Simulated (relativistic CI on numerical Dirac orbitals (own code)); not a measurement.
**Energy levels of Cf LI**

Computed by Dirac-Coulomb-Breit CI, separate exchange-only KLI orbitals for each configuration, model QED (radiative potential, 1s self-energy scaled to tabulated hydrogen-like ionisation energies), unscaled Slater integrals (own radial code, finite nucleus).

CI space (outside the closed core [Ar] 3d10): 4s²4p⁶4d¹⁰4f², 4s²4p⁶4d⁹4f³, 4s²4p⁵4d¹⁰4f³, 4s²4p⁶4d¹⁰4f5s, 4s²4p⁶4d¹⁰4f5p, 4s4p⁶4d¹⁰4f³, 4s²4p⁶4d¹⁰5s², 4s²4p⁶4d⁹4f²5s, 4s²4p⁶4d¹⁰4f5d, 4s²4p⁶4d¹⁰5s5p, 4s²4p⁶4d⁹4f5s², 4s²4p⁶4d¹⁰5p², 4s²4p⁶4d¹⁰5s5d, 4s²4p⁶4d¹⁰4f5f, 4s²4p⁶4d⁹4f²5p, 4p⁶4d¹⁰4f⁴. Levels of other configurations are missing.

The lowest level is 4s²4p⁶4d¹⁰4f² ³H4, with 80 % of that term; Hund's rules for 4s²4p⁶4d¹⁰4f² give ³H with J = 4, in agreement.

```tsv
No.	Configuration	Term	J	E (cm⁻¹)	%	jj configuration (%)
1	4s²4p⁶4d¹⁰4f²	³H	4	0	80	4f5/2^2 (100)
2	4s²4p⁶4d¹⁰4f²	³F	2	41591	69	4f5/2^2 (98)
3	4s²4p⁶4d¹⁰4f²	³P	0	153075	74	4f5/2^2 (97)
4	4s²4p⁶4d¹⁰4f²	³H	5	168569	100	4f5/2 4f7/2 (100)
5	4s²4p⁶4d¹⁰4f²	¹G	4	189930	44	4f5/2 4f7/2 (100)
6	4s²4p⁶4d¹⁰4f²	³F	3	192994	100	4f5/2 4f7/2 (100)
7	4s²4p⁶4d¹⁰4f²	¹I	6	241438	60	4f5/2 4f7/2 (92)
8	4s²4p⁶4d¹⁰4f²	³P	2	248340	50	4f5/2 4f7/2 (96)
9	4s²4p⁶4d¹⁰4f²	³P	1	279306	100	4f5/2 4f7/2 (100)
10	4s²4p⁶4d¹⁰4f²	³H	6	367795	60	4f7/2^2 (92)
11	4s²4p⁶4d¹⁰4f²	³F	4	369129	59	4f7/2^2 (100)
12	4s²4p⁶4d¹⁰4f²	³P	2	432303	47	4f7/2^2 (99)
13	4s²4p⁶4d¹⁰4f²	¹S	0	550670	74	4f7/2^2 (97)
14	4d⁹4f³(4I°)	⁵H°	4	2579895	26	4d5/2^5 4f5/2^3 (96)
15	4d⁹4f³(4I°)	⁵H°	3	2585665	39	4d5/2^5 4f5/2^3 (90)
16	4d⁹4f³(4I°)	⁵G°	2	2594755	71	4d5/2^5 4f5/2^3 (91)
17	4d⁹4f³(4I°)	⁵I°	5	2604727	22	4d5/2^5 4f5/2^3 (95)
18	4d⁹4f³(4I°)	³L°	7	2626233	35	4d5/2^5 4f5/2^3 (97)
19	4d⁹4f³(4I°)	³K°	6	2626569	23	4d5/2^5 4f5/2^3 (97)
20	4d⁹4f³(2D°)	³D°	2	2628964	28	4d5/2^5 4f5/2^3 (94)
21	4d⁹4f³(4F°)	⁵D°	1	2644565	25	4d5/2^5 4f5/2^3 (92)
22	4d⁹4f³(2D°)	³G°	4	2664055	25	4d5/2^5 4f5/2^3 (94)
23	4d⁹4f³(2D°)	³F°	3	2679685	25	4d5/2^5 4f5/2^3 (92)
24	4d⁹4f³(4G°)	⁵D°	0	2693951	60	4d5/2^5 4f5/2^3 (85)
25	4d⁹4f³(4I°)	⁵H°	5	2732070	40	4d5/2^5 4f5/2^2 4f7/2 (89)
26	4d⁹4f³(4G°)	⁵G°	3	2735493	26	4d5/2^5 4f5/2^3 (85)
27	4d⁹4f³(2F°)	³H°	5	2745043	22	4d5/2^5 4f5/2^3 (82)
28	4d⁹4f³(4G°)	⁵D°	1	2750403	23	4d5/2^5 4f5/2^3 (86)
29	4d⁹4f³(4I°)	⁵G°	4	2751303	19	4d5/2^5 4f5/2^2 4f7/2 (91)
30	4d⁹4f³(4I°)	⁵I°	6	2756284	37	4d5/2^5 4f5/2^2 4f7/2 (92)
```

Energies count from the lowest computed level; ° marks odd parity. Percentages are summed over parent terms; the parents shown are those of the largest component, closed shells are left out there. Filled j subshells are mostly left out of the jj labels.

The mean weight of the leading LS term, summed over parents, in these 30 levels is 49 %, and that of the leading jj configuration (from the same eigenvectors) 94 %, so jj coupling describes them better and the LS labels are nominal.

At this charge energies of transitions that change n are usually good to better than 1 %, and those within a shell (Δn = 0) to a few per cent.

LS names give the leading component of a level, which can be under half, so a name can repeat, a term be missing and a line seem to break the LS rules.

Cost: the calculation behind this took 1.1 s (wall time) on one thread (processor not recorded).
